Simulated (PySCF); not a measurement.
**Input and output**

Fr2F2 (singlet). PySCF 2.14.0, RKS PBE0, Fr CRENBL with ECP78, F def2-SVP; non-relativistic Hamiltonian with scalar-relativistic core potentials where named; density fitting; no spin-orbit coupling. Purpose: singlet excitations, Tamm-Dancoff PBE0.

```python
mol = gto.M(atom='''
Fr     0.00000     0.00000     2.09091
Fr    -0.00000    -0.00000    -2.09091
F      1.59598    -0.00000    -0.00000
F     -1.59598     0.00000     0.00000''',
    basis={'Fr': 'CRENBL', 'F': 'def2-SVP'},
    ecp={'Fr': 'CRENBL'},
    charge=0, spin=0)
mf = dft.RKS(mol, xc='PBE0')
mf.grids.atom_grid = (50, 194)
mf = mf.density_fit()  # fitting sets: Fr AutoAux, F def2-universal-JKFIT
mf.conv_tol = 1e-08; mf.max_cycle = 55
mf.kernel(dm0)  # dm0: converged density of the relaxed state
td = mf.TDA(); td.nstates = 8; td.kernel()
```

Run from Python with OMP_NUM_THREADS=2; the lines above give its settings. Where DIIS fails, smearing, a level shift and second-order steps follow.
It took 18 s on 2 threads of Arm Neoverse V1 (shared host), from an already converged density.

(1) Where do the frontier levels lie, over both spins?

(2) What are the Mulliken charges and spins?

(3) Which singlet excitations follow (Tamm-Dancoff, 8 states)?

The geometry was relaxed with r2SCAN (Fr CRENBL with ECP78, F def2-SVP).

Answers

(1) HOMO -6.60 eV, LUMO -0.47 eV. 

(2) 
```csv
atom,charge (e),spin (e)
Fr1,0.587,0.000
Fr2,0.587,0.000
F3,-0.587,0.000
F4,-0.587,0.000
```

(3) 
| state | eV | oscillator strength |
| --- | --- | --- |
| 1 | 5.23 | 0.1038 |
| 2 | 5.23 | 0.0000 |
| 3 | 5.27 | 0.0364 |
| 4 | 5.30 | 0.0000 |
| 5 | 5.32 | 0.0000 |
| 6 | 5.41 | 0.0141 |
| 7 | 5.65 | 0.0316 |
| 8 | 5.69 | 0.0000 |
Functionals without range separation put charge-transfer states too low; the basis has no diffuse functions.
